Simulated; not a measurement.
Reaction: BPH6 (the bound adduct H3B-PH3, SMILES B.P) → BPH6 (parent SMILES B.P, triplet)
Each species at its own B3LYP-D3(BJ)/def2-TZVP minimum.

Property: adiabatic triplet-singlet gap (electronic), in kcal/mol. Radicals and triplets start from unrestricted determinants; spin-orbit coupling is neglected. CBS(X,Y): correlation extrapolated as X^-3, Hartree-Fock from the larger set. A bracket is a step between two methods taken in the basis named. Functionals run without relativity, which enters their misses. Double hybrids freeze cores in their MP2 part. 'core' is core correlation in cc-pwCVTZ (1s frozen past Ne), 'X2C' scalar relativity in cc-pVTZ-DK, both at CCSD(T). The UHF reference of H6BP (parent SMILES B.P, triplet) is spin-contaminated (<S^2> up to 0.04 over the pure value in the sets run). The spin of H6BP (parent SMILES B.P, triplet) was assumed, and the state is the lowest solution found for it.

CCSD(T)/CBS(cc-pV(T+d)Z,cc-pV(Q+d)Z) + [CCSDT(Q) - CCSD(T)]/cc-pV(D+d)Z + core + X2C gives 95.1 kcal/mol.

Problem. How far off this value is PBE/def2-TZVPD, in which direction, and how far these levels: r2SCAN/def2-TZVPD, B3LYP/def2-TZVPD, PBE0/def2-TZVPD, wB97M-V/def2-TZVPD, B2PLYP/def2-TZVPD, CCSD(T)/CBS(cc-pV(T+d)Z,cc-pV(Q+d)Z) + core + X2C?

Solution. PBE gives 86.3 kcal/mol, 8.8 kcal/mol below it. Differences of the others: r2SCAN/def2-TZVPD -9.7; B3LYP/def2-TZVPD -5.1; PBE0/def2-TZVPD -6.4; wB97M-V/def2-TZVPD -0.1; B2PLYP/def2-TZVPD -2.6; CCSD(T)/CBS(cc-pV(T+d)Z,cc-pV(Q+d)Z) + core + X2C 0.3 kcal/mol.
